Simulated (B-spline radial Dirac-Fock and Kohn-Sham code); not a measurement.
**Lr³⁺: M5-N45N45 lines in intermediate coupling**

System: Lr³⁺, [Rn] 5f14, inside a Watson sphere of charge -3 and radius 1.8 Å (a model of the Madelung potential; inside it an electron's potential energy is raised by 24.0 eV).

The run's input, task.json:

```json
{"items": [{
  "Z": 103,
  "q": 3,
  "cfg": [[1, 0, 2], [2, 0, 2], [2, 1, 6], [3, 0, 2], [3, 1, 6], [3, 2, 10], [4, 0, 2], [4, 1, 6], [4, 2, 10], [4, 3, 14], [5, 0, 2], [5, 1, 6], [5, 2, 10], [5, 3, 14], [6, 0, 2], [6, 1, 6]],
  "A": 266,
  "rrms": 5.9465,
  "watson": [-3, 1.8],
  "do": ["binding", "quiet", "double"]
}]}
```

Command: `python xray_run.py task.json out`

Calculated with a radial atomic solver, using Dirac-Fock energy differences between relaxed states, corrected for Breit and QED terms. The two-hole levels come from diagonalising the Coulomb interaction among the jj configurations; intensities are independent-particle Coulomb rates. Kinetic energies are from the vacuum level. Electron correlation is not included.

```tsv
kinetic energy (eV)	J	leading jj holes (weight)	leading LS term (weight)	intensity (%)
2427.2	0	N4N4 (1.00)	³P0 (0.54)	0.2
2441.1	2	N4N4 (1.00)	³F2 (0.63)	0.5
2513.5	4	N4N5 (1.00)	¹G4 (0.84)	21.4
2514.3	1	N4N5 (1.00)	³P1 (1.00)	6.4
2516.7	2	N4N5 (1.00)	³P2 (0.51)	10.0
2522.3	3	N4N5 (1.00)	³F3 (1.00)	10.4
2582.2	0	N5N5 (1.00)	¹S0 (0.54)	5.6
2594.0	2	N5N5 (1.00)	¹D2 (0.48)	18.8
2598.9	4	N5N5 (1.00)	³F4 (0.84)	26.7
```

The strongest line, by its leading LS label ³F4, lies at 2598.9 eV. The mean weight of the leading component is 1.00 in jj and 0.71 in LS coupling, so jj labels describe these levels better.
